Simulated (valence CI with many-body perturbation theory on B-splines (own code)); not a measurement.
Ac40+: E2, M1 decay

Level of theory: configuration interaction combined with many-body perturbation theory (CI+MBPT): three valence electrons over a frozen Dirac-Fock core [Kr] 4d10, radial functions for each j: 7 s, 7 p, 7 d, 7 f, 4 g, 2 h, with the one-electron correlation potential Σ1, the two-electron term Σ2, the three-electron term Σ3, Breit, model QED; selected CI, second order for the rest, scaled by the run's own slope (own B-spline code, finite nucleus).

The last digits are not significant, and no measured levels were compared; by estimate large intervals hold to a few tenths of a per cent, small ones and those within an open d or f shell to about a per cent. Excitations out of the core, of the other parity, are not computed and may begin above about 229 eV (a cautious bound); beyond it only levels of the ground parity were kept, without lifetimes.

Lines 1 to 50 of 120 in falling wavelength, among levels below 229.29 eV, chosen from the decays that carry over 1 % of a level's rate. Wavelengths and rates use the calculated energies. Electric multipoles are in the length gauge, E1 and E2 with the static RPA response of the core. Weak lines are less certain than strong ones. Lines between different terms over intervals too small for the method are left out, as are lines whose strength nearly cancels. Where a level lies close to another of its J and parity, the split of strength between their lines is uncertain.

Levels are named by their leading jj configuration (3d3/2^4 stands for four electrons in 3d with j = 3/2), which in mixed levels can hold well under half, so a name can repeat and another be missing. Letters in brackets count levels of one name in rising energy.

```
λ vac (Å)                       Upper                       Lower  Type   A (s⁻¹)  Branch %
     4648   (4f5/2^2 4f7/2) J=7/2 [a]   (4f5/2^2 4f7/2) J=9/2 [a]    M1  1.33e+02       4.6
     3729      (4f5/2^2 4f7/2) J=15/2      (4f5/2^2 4f7/2) J=13/2    M1  2.50e+02     100.0
     3422      (4f5/2 4f7/2^2) J=15/2  (4f5/2 4f7/2^2) J=13/2 [a]    M1  1.79e+02       1.3
     3417       (4f5/2 4f7/2^2) J=1/2   (4f5/2 4f7/2^2) J=3/2 [a]    M1  1.91e+02       1.4
     3288   (4f5/2^2 4f7/2) J=9/2 [a]  (4f5/2^2 4f7/2) J=11/2 [a]    M1  2.12e+02       1.7
     3233   (4f5/2^2 4f7/2) J=9/2 [b]   (4f5/2^2 4f7/2) J=7/2 [b]    M1  5.18e+02      17.8
     3094             (4f5/2^3) J=5/2             (4f5/2^3) J=3/2    M1  6.81e+01      97.9
     2374       (4f5/2^2 4f7/2) J=1/2   (4f5/2^2 4f7/2) J=3/2 [a]    M1  4.55e+02       4.7
     2322      (4f5/2^2 4f7/2) J=13/2  (4f5/2^2 4f7/2) J=11/2 [a]    M1  1.90e+03     100.0
     2313   (4f5/2^2 4f7/2) J=3/2 [b]   (4f5/2^2 4f7/2) J=3/2 [a]    M1  8.18e+02      16.2
     2291  (4f5/2 4f7/2^2) J=13/2 [b]  (4f5/2 4f7/2^2) J=11/2 [a]    M1  1.23e+02       1.3
     2279  (4f5/2 4f7/2^2) J=11/2 [b]   (4f5/2 4f7/2^2) J=9/2 [a]    M1  7.28e+02       5.7
     2223   (4f5/2^2 4f7/2) J=5/2 [a]             (4f5/2^3) J=5/2    M1  4.73e+02       5.4
     2222   (4f5/2^2 4f7/2) J=3/2 [b]   (4f5/2^2 4f7/2) J=5/2 [a]    M1  2.23e+02       4.4
     2196   (4f5/2 4f7/2^2) J=7/2 [d]   (4f5/2 4f7/2^2) J=5/2 [b]    M1  8.24e+02       5.1
     2176   (4f5/2^2 4f7/2) J=5/2 [b]   (4f5/2^2 4f7/2) J=5/2 [a]    M1  2.34e+02       2.0
     2139   (4f5/2^2 4f7/2) J=3/2 [a]             (4f5/2^3) J=5/2    M1  2.67e+02       3.4
     1972  (4f5/2 4f7/2^2) J=11/2 [a]  (4f5/2^2 4f7/2) J=11/2 [b]    M1  3.35e+02       2.3
     1972  (4f5/2^2 4f7/2) J=11/2 [b]      (4f5/2^2 4f7/2) J=13/2    M1  2.26e+02      10.3
     1904   (4f5/2^2 4f7/2) J=9/2 [b]   (4f5/2^2 4f7/2) J=7/2 [a]    M1  5.40e+01       1.9
     1828      (4f5/2 4f7/2^2) J=17/2      (4f5/2 4f7/2^2) J=15/2    M1  1.03e+03      12.2
     1755   (4f5/2 4f7/2^2) J=3/2 [a]   (4f5/2^2 4f7/2) J=5/2 [b]    M1  1.12e+03       4.8
     1726   (4f5/2 4f7/2^2) J=3/2 [a]   (4f5/2^2 4f7/2) J=3/2 [b]    M1  2.39e+02       1.0
     1620   (4f5/2 4f7/2^2) J=9/2 [a]   (4f5/2^2 4f7/2) J=7/2 [b]    M1  8.35e+02       3.2
     1578  (4f5/2^2 4f7/2) J=11/2 [b]   (4f5/2^2 4f7/2) J=9/2 [a]    M1  7.66e+02      34.9
     1485   (4f5/2 4f7/2^2) J=7/2 [a]   (4f5/2^2 4f7/2) J=7/2 [b]    M1  7.34e+02       3.3
     1479  (4f5/2 4f7/2^2) J=13/2 [a]      (4f5/2^2 4f7/2) J=13/2    M1  2.53e+03       8.6
     1478   (4f5/2 4f7/2^2) J=7/2 [c]   (4f5/2 4f7/2^2) J=7/2 [b]    M1  1.39e+03      10.0
     1458   (4f5/2 4f7/2^2) J=9/2 [b]   (4f5/2^2 4f7/2) J=9/2 [b]    M1  4.13e+03      20.9
     1441   (4f5/2 4f7/2^2) J=7/2 [c]   (4f5/2 4f7/2^2) J=9/2 [b]    M1  7.45e+02       5.4
     1436   (4f5/2^2 4f7/2) J=7/2 [b]             (4f5/2^3) J=5/2    M1  9.84e+03      94.5
     1428      (4f5/2 4f7/2^2) J=15/2      (4f5/2^2 4f7/2) J=15/2    M1  5.50e+03      39.1
     1422   (4f5/2 4f7/2^2) J=7/2 [b]   (4f5/2^2 4f7/2) J=9/2 [b]    M1  4.34e+02       5.3
     1376   (4f5/2 4f7/2^2) J=5/2 [a]   (4f5/2^2 4f7/2) J=3/2 [b]    M1  1.56e+03       9.6
     1351   (4f5/2^2 4f7/2) J=9/2 [b]   (4f5/2^2 4f7/2) J=9/2 [a]    M1  1.61e+03      55.3
     1339  (4f5/2 4f7/2^2) J=11/2 [b]   (4f5/2^2 4f7/2) J=9/2 [b]    M1  1.94e+03      15.2
     1293   (4f5/2^2 4f7/2) J=5/2 [a]             (4f5/2^3) J=3/2    M1  8.21e+03      94.5
     1291  (4f5/2 4f7/2^2) J=13/2 [b]  (4f5/2 4f7/2^2) J=13/2 [a]    M1  7.29e+02       7.9
     1272   (4f5/2 4f7/2^2) J=7/2 [d]   (4f5/2 4f7/2^2) J=7/2 [b]    M1  2.69e+03      16.5
     1265   (4f5/2^2 4f7/2) J=3/2 [a]             (4f5/2^3) J=3/2    M1  7.71e+03      96.7
     1251   (4f5/2 4f7/2^2) J=7/2 [b]   (4f5/2^2 4f7/2) J=5/2 [b]    M1  5.50e+03      67.8
     1218  (4f5/2^2 4f7/2) J=11/2 [a]             (4f5/2^3) J=9/2    M1  1.76e+04     100.0
     1200   (4f5/2 4f7/2^2) J=9/2 [a]   (4f5/2^2 4f7/2) J=7/2 [a]    M1  5.63e+03      21.7
     1171  (4f5/2 4f7/2^2) J=11/2 [b]  (4f5/2^2 4f7/2) J=11/2 [b]    M1  7.89e+03      61.5
     1168             (4f7/2^3) J=9/2  (4f5/2 4f7/2^2) J=11/2 [a]    M1  1.31e+03       5.5
     1164             (4f5/2^3) J=5/2             (4f5/2^3) J=9/2    E2  1.46e+00       2.1
     1147       (4f5/2 4f7/2^2) J=1/2   (4f5/2^2 4f7/2) J=3/2 [b]    M1  1.07e+04      76.2
     1134            (4f7/2^3) J=15/2      (4f5/2 4f7/2^2) J=15/2    M1  8.77e+03      27.2
     1132       (4f5/2 4f7/2^2) J=1/2       (4f5/2^2 4f7/2) J=1/2    M1  1.51e+03      10.8
     1124   (4f5/2 4f7/2^2) J=7/2 [a]   (4f5/2^2 4f7/2) J=7/2 [a]    M1  5.41e+03      24.2
```

Cost: the run behind this took 48 s on one thread of Intel Xeon at 2.3 GHz. The host was shared with other jobs, which can slow a run.
